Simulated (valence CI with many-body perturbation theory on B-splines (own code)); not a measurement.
**Ts XV: E2, M1 decay**

Method: configuration interaction combined with many-body perturbation theory (CI+MBPT): three valence electrons over a frozen Dirac-Fock core [Rn] 5f14, a basis of 9 s, 9 p, 10 d, 8 f, 5 g, 3 h, 1 i functions for each j, with the one-electron correlation potential Σ1, the two-electron term Σ2, the three-electron term Σ3, Breit, model QED; selected CI, second order for the rest (own B-spline code, finite nucleus).

No measured spectrum was set against this ion. As an estimate, terms of the open shell hold to 2 to 4 % of their energy, and close levels can change places. Core correlation moves these levels by up to 12000 cm⁻¹, and in measured spectra 5 to 20 % of such shifts remained as error; rates that hang on mixing are uncertain with them. The list stops below the first excitations out of the core. The start configuration was taken from a lighter ion of the sequence.

Lines 51 to 100 of 119 in falling wavelength, among levels below 400890 cm⁻¹, chosen from the decays that carry over 1 % of a level's rate. Wavelengths and rates use the calculated energies, so an error of 3000 cm⁻¹ moves a line at 1090 Å by 3.3 % and its rate by three times that or more. Electric multipoles are in the length gauge, E1 and E2 with the static RPA response of the core. Weak lines are less certain than strong ones. Lines between different terms over intervals too small for the method are left out, as are lines whose strength nearly cancels. The highest levels of a list are the least certain.

Levels are named by their leading jj configuration (3d3/2^4 stands for four electrons in 3d with j = 3/2), which in mixed levels can hold well under half, so a name can repeat and another be missing. Letters in brackets count levels of one name in rising energy.

| λ vac (Å) | Upper | Lower | Type | A (s⁻¹) | Branch % |
| --- | --- | --- | --- | --- | --- |
| 1090 | (6d5/2^3) J=5/2 | (6d3/2 6d5/2^2) J=3/2 [a] | M1 | 4.37e+03 | 28.2 |
| 1055 | (6d3/2 6d5/2^2) J=5/2 [b] | (6d3/2^2 6d5/2) J=5/2 [a] | M1 | 2.20e+02 | 6.0 |
| 1041 | (6d3/2 6d5/2^2) J=7/2 [b] | (6d3/2^2 6d5/2) J=5/2 [a] | M1 | 2.11e+02 | 7.0 |
| 1024 | (6d3/2^2 6d5/2) J=5/2 [b] | (6d3/2^3) J=3/2 | M1 | 5.00e+02 | 71.6 |
| 1024 | (6d3/2^2 6d5/2) J=5/2 [b] | (6d3/2^3) J=3/2 | E2 | 4.52e+01 | 6.5 |
| 980.9 | (6d5/2^3) J=5/2 | (6d3/2 6d5/2^2) J=7/2 [a] | M1 | 2.34e+03 | 15.1 |
| 949.7 | (6d3/2 6d5/2^2) J=3/2 [b] | (6d3/2^2 6d5/2) J=1/2 | M1 | 1.06e+02 | 1.6 |
| 947.6 | (6d3/2 6d5/2^2) J=3/2 [b] | (6d3/2^2 6d5/2) J=7/2 | E2 | 2.05e+02 | 3.1 |
| 899.5 | (6d3/2 6d5/2^2) J=3/2 [b] | (6d3/2^2 6d5/2) J=3/2 | M1 | 7.80e+02 | 11.9 |
| 850.2 | (6d3/2 6d5/2^2) J=3/2 [b] | (6d3/2^2 6d5/2) J=5/2 [a] | M1 | 1.38e+03 | 21.0 |
| 649.1 | (6d3/2 6d5/2^2) J=5/2 [b] | (6d3/2^3) J=3/2 | E2 | 1.25e+02 | 3.4 |
| 522.7 | (6d3/2 6d5/2 7s) J=7/2 [a] | (6d3/2 6d5/2^2) J=11/2 | E2 | 3.31e+03 | 2.2 |
| 505.7 | (6d3/2 6d5/2 7s) J=5/2 [a] | (6d3/2 6d5/2^2) J=5/2 [a] | E2 | 6.15e+03 | 4.0 |
| 503.5 | (6d3/2^2 7s) J=3/2 | (6d3/2^2 6d5/2) J=1/2 | E2 | 7.16e+03 | 7.9 |
| 503.4 | (6d3/2 6d5/2 7s) J=5/2 [b] | (6d3/2 6d5/2^2) J=7/2 [b] | E2 | 5.82e+03 | 2.8 |
| 502.9 | (6d3/2^2 7s) J=3/2 | (6d3/2^2 6d5/2) J=7/2 | E2 | 9.53e+03 | 10.5 |
| 501.8 | (6d3/2 6d5/2 7s) J=9/2 | (6d3/2 6d5/2^2) J=7/2 [b] | E2 | 3.74e+03 | 2.2 |
| 500.2 | (6d3/2 6d5/2 7s) J=5/2 [b] | (6d3/2 6d5/2^2) J=5/2 [b] | E2 | 3.80e+03 | 1.8 |
| 497.5 | (6d3/2 6d5/2 7s) J=5/2 [a] | (6d3/2 6d5/2^2) J=1/2 | E2 | 3.15e+03 | 2.1 |
| 495.3 | (6d3/2^2 7s) J=1/2 | (6d3/2^2 6d5/2) J=5/2 [b] | E2 | 4.22e+04 | 25.6 |
| 493.5 | (6d3/2 6d5/2 7s) J=7/2 [a] | (6d3/2 6d5/2^2) J=9/2 | E2 | 1.43e+04 | 9.5 |
| 492.5 | (6d3/2 6d5/2 7s) J=5/2 [a] | (6d3/2 6d5/2^2) J=3/2 [a] | E2 | 8.39e+03 | 5.5 |
| 489.0 | (6d3/2^2 7s) J=3/2 | (6d3/2^2 6d5/2) J=3/2 | E2 | 1.57e+04 | 17.2 |
| 488.7 | (6d3/2 6d5/2 7s) J=3/2 [a] | (6d3/2 6d5/2^2) J=5/2 [a] | E2 | 2.39e+04 | 15.3 |
| 487.0 | (6d3/2^2 7s) J=5/2 | (6d3/2^2 6d5/2) J=9/2 | E2 | 3.00e+04 | 19.8 |
| 485.2 | (6d3/2^2 7s) J=5/2 | (6d3/2^2 6d5/2) J=7/2 | E2 | 1.65e+04 | 10.9 |
| 481.1 | (6d3/2 6d5/2 7s) J=3/2 [a] | (6d3/2 6d5/2^2) J=1/2 | E2 | 3.95e+03 | 2.5 |
| 480.1 | (6d3/2 6d5/2 7s) J=7/2 [a] | (6d3/2 6d5/2^2) J=7/2 [a] | E2 | 1.16e+04 | 7.7 |
| 480.1 | (6d3/2 6d5/2 7s) J=9/2 | (6d3/2 6d5/2^2) J=11/2 | E2 | 2.54e+04 | 15.0 |
| 476.4 | (6d3/2 6d5/2 7s) J=3/2 [a] | (6d3/2 6d5/2^2) J=3/2 [a] | E2 | 4.20e+03 | 2.7 |
| 474.1 | (6d3/2^2 7s) J=3/2 | (6d3/2^2 6d5/2) J=5/2 [a] | E2 | 2.15e+04 | 23.6 |
| 472.3 | (6d3/2^2 7s) J=5/2 | (6d3/2^2 6d5/2) J=3/2 | E2 | 3.03e+03 | 2.0 |
| 468.9 | (6d3/2 6d5/2 7s) J=5/2 [a] | (6d3/2 6d5/2^2) J=7/2 [a] | E2 | 2.85e+04 | 18.6 |
| 466.4 | (6d3/2 6d5/2 7s) J=5/2 [b] | (6d3/2 6d5/2^2) J=3/2 [a] | E2 | 9.31e+03 | 4.4 |
| 458.3 | (6d3/2^2 7s) J=5/2 | (6d3/2^2 6d5/2) J=5/2 [a] | E2 | 1.13e+04 | 7.4 |
| 456.7 | (6d3/2 6d5/2 7s) J=5/2 [b] | (6d3/2 6d5/2^2) J=9/2 | E2 | 4.26e+04 | 20.2 |
| 455.4 | (6d3/2 6d5/2 7s) J=9/2 | (6d3/2 6d5/2^2) J=9/2 | E2 | 1.09e+04 | 6.4 |
| 454.3 | (6d3/2 6d5/2 7s) J=3/2 [a] | (6d3/2 6d5/2^2) J=7/2 [a] | E2 | 3.35e+03 | 2.1 |
| 445.2 | (6d3/2 6d5/2 7s) J=5/2 [b] | (6d3/2 6d5/2^2) J=7/2 [a] | E2 | 3.81e+03 | 1.8 |
| 416.7 | (6d3/2 6d5/2 7s) J=7/2 [a] | (6d3/2^2 6d5/2) J=5/2 [b] | E2 | 3.07e+03 | 2.0 |
| 416.1 | (6d3/2^2 7s) J=1/2 | (6d3/2^2 6d5/2) J=5/2 [a] | E2 | 1.96e+04 | 11.9 |
| 408.2 | (6d3/2 6d5/2 7s) J=5/2 [a] | (6d3/2^2 6d5/2) J=5/2 [b] | E2 | 1.70e+03 | 1.1 |
| 397.1 | (6d3/2 6d5/2 7s) J=3/2 [a] | (6d3/2^2 6d5/2) J=5/2 [b] | E2 | 1.26e+04 | 8.1 |
| 390.2 | (6d3/2 6d5/2 7s) J=5/2 [b] | (6d3/2^2 6d5/2) J=5/2 [b] | E2 | 1.58e+04 | 7.5 |
| 389.2 | (6d3/2 6d5/2 7s) J=9/2 | (6d3/2^2 6d5/2) J=5/2 [b] | E2 | 2.51e+04 | 14.9 |
| 376.6 | (6d3/2 6d5/2 7s) J=7/2 [a] | (6d3/2^2 6d5/2) J=9/2 | E2 | 8.13e+03 | 5.4 |
| 375.5 | (6d3/2 6d5/2 7s) J=7/2 [a] | (6d3/2^2 6d5/2) J=7/2 | E2 | 2.10e+04 | 14.0 |
| 370.1 | (6d3/2^2 7s) J=3/2 | (6d3/2^3) J=3/2 | E2 | 3.63e+04 | 39.9 |
| 369.7 | (6d3/2 6d5/2 7s) J=5/2 [a] | (6d3/2^2 6d5/2) J=9/2 | E2 | 5.75e+04 | 37.5 |
| 368.9 | (6d3/2 6d5/2 7s) J=5/2 [a] | (6d3/2^2 6d5/2) J=1/2 | E2 | 1.13e+04 | 7.4 |

Run time: the calculation behind this took 3.4 min of wall time on one thread of Arm Neoverse N1. The host was shared with other jobs, which can slow a run.
